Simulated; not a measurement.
The numbers below are computed, except where a source is named.
Species: Ne2+. Configuration: [He] 2s2 2p4.

Code: a radial shooting solver on a logarithmic mesh with Libxc functionals. Model: scalar-relativistic Kohn-Sham, B86b exchange with PBE correlation, spin-polarised, spherical densities, finite nucleus; open shells are filled with parallel spins first; Fermi nuclear charge, rms radius 3.0055 fm.

Energy parts (eV):
| part | energy |
|---|---|
| total | -3449.470 |
| kinetic | 3450.633 |
| electron-nucleus | -7987.838 |
| Hartree | 1395.498 |
| exchange-correlation | -307.763 |

Orbitals (lengths in bohr, moments of r in powers of bohr):
| orbital | occ. | eigenvalue (eV) | <r^4> | <r> | <1/r> |
|---|---|---|---|---|---|
| 1s up | 1 | -882.5384 | 0.002958 | 0.1580 | 9.626 |
| 1s down | 1 | -880.5212 | 0.002927 | 0.1577 | 9.641 |
| 2s up | 1 | -80.1005 | 1.218 | 0.8234 | 1.772 |
| 2s down | 1 | -75.4576 | 1.325 | 0.8373 | 1.740 |
| 2p up | 3 | -56.8785 | 1.461 | 0.8013 | 1.653 |
| 2p down | 1 | -52.0720 | 1.702 | 0.8261 | 1.616 |

The highest occupied level is 2p down at -52.072 eV. For comparison, the ionisation energy in NIST's Atomic Spectra Database is 63.423 eV (measured). In exact Kohn-Sham theory the highest level is minus the ionisation energy, but local and semilocal functionals leave it too shallow, through self-interaction and a potential that decays too fast; potentials with the right tail come closer. The density falls to 0.001 e/bohr^3 at r = 2.37 bohr. Summed over all electrons, <r^2> = 5.016 bohr^2, which gives a Langevin (diamagnetic) susceptibility term of -3.97 x 10^-6 cm^3/mol. The spin density at the nucleus is -0.0686 e/bohr^3 (1s -0.8727, 2s 0.8041). The electron density at the nucleus is 654.6 e/bohr^3 (large components only).

Run time: the run behind this took 0.13 s of wall time on one thread (processor not recorded).
